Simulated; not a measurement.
Results of a calculation; reference values are marked as such.
Species: Si I. Configuration: [He] 2s2 2p5 3s2 3p2 4s1 (not the ground configuration).

Level of theory: non-relativistic Kohn-Sham, XLYP, spin-polarised, spherical densities, point nucleus; open shells are filled with parallel spins first (a radial shooting solver on a logarithmic mesh with Libxc functionals).

Energy parts (eV):
| part | energy |
|---|---|
| total | -7772.206 |
| kinetic | 7762.258 |
| electron-nucleus | -18300.210 |
| Hartree | 3309.787 |
| exchange-correlation | -544.042 |

Orbitals (lengths in bohr, moments of r in powers of bohr; <r^-3> diverges for s and p1/2; r(max) is where P^2 peaks; r(90%) holds 90 % of the orbital's charge):
orbital  occ.  eigenvalue (eV)   <r^-3>   r(max)  r(90%)
1s up       1        -1818.183        -  0.07297   0.199
1s down     1        -1816.281        -  0.07294   0.199
2s up       1        -163.7028        -   0.4487   0.868
2s down     1        -160.2775        -   0.4502   0.874
2p up       3        -121.9862    52.00   0.3775   0.855
2p down     2        -118.1286    51.27   0.3798   0.864
3s up       1         -18.0458        -    1.611    2.84
3s down     1         -15.9279        -    1.617    2.92
3p up       2          -9.8804    4.137    1.789    3.40
3p down     0          -7.9985    3.873    1.826    3.62
3d up       0          -0.6354  0.07003    3.190    9.73
4s up       1          -1.8988        -    5.314    9.19
4p up       0          -0.8121   0.2743    6.892    12.6

The highest occupied level is 4s up at -1.899 eV. The configuration is held as typed, so some empty levels lie below it. Spin moment in Bohr magnetons: 4. The spin density at the nucleus is 0.533 e/bohr^3 (1s -1.071, 2s 0.915, 3s 0.109, 4s 0.581), a Fermi contact field of 27.9 T. Virial ratio -V/T = 2.00128. The electron density at the nucleus is 1783 e/bohr^3.

Cost: the run behind this took 0.17 s (wall time) on one thread (processor not recorded).
